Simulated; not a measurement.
The gradient vanishes at this geometry of Se3.

```xyz
3

Se     1.3545     0.0000     0.0000
Se    -0.6772     1.1730     0.0000
Se    -0.6772    -1.1730     0.0000
```
Charge 0, spin multiplicity 1.

Task: Minimum or saddle, according to PBE0-D3(BJ)/def2-TZVP, restricted?

Result: Minimum. Modes (cm⁻¹): 271, 271, 360. The finite-difference Hessian keeps the D3 coordination weights fixed. The multiplicity was held at 1; other spin states were not compared, and one may lie lower.
